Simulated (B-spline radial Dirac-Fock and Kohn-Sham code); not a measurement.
## Core-hole lifetimes of Fm²⁺

System: Fm²⁺, [Rn] 5f12, inside a Watson sphere of charge -2 and radius 2.2 Å (a model of the Madelung potential; inside it an electron's potential energy is raised by 13.1 eV).

Calculated with a B-spline atomic structure program, using independent-particle radiative and Coulomb Auger rates from relativistic LDA hole-state orbitals, with Dirac-Fock energies.

Partial widths are in eV. Coster-Kronig decay leaves a hole in the same principal shell; its rates are the weakest part of the model, often 1.5 to 2.5 times too large and more for N holes. Holes without an open Auger channel, or with an unreliable SCF state, are not listed.

```
hole  radiative  Auger  Coster-Kronig  total  fluorescence yield  lifetime (fs)
   K        127   2.42              0    129               0.981        0.00510
  L1       3.79   2.36           11.3   17.5               0.217         0.0376
  L2       6.42   3.15           2.67   12.2               0.525         0.0537
  L3       5.28   5.04              0   10.3               0.511         0.0638
  M1      0.196   1.86           18.4   20.5             0.00956         0.0321
  M2      0.205   1.95           14.7   16.8              0.0122         0.0391
  M3      0.231   2.93           9.02   12.2              0.0190         0.0541
  M4      0.320   4.06          0.463   4.84              0.0661          0.136
  M5      0.292   4.38              0   4.68              0.0625          0.141
  N1     0.0134  0.604           15.5   16.2            0.000832         0.0407
  N2     0.0160  0.648           11.7   12.3             0.00130         0.0534
  N3     0.0107  0.750           9.07   9.83             0.00109         0.0670
  N4    0.00756  0.895           5.36   6.26             0.00121          0.105
  N5    0.00588   1.02           5.82   6.86            0.000857         0.0960
```
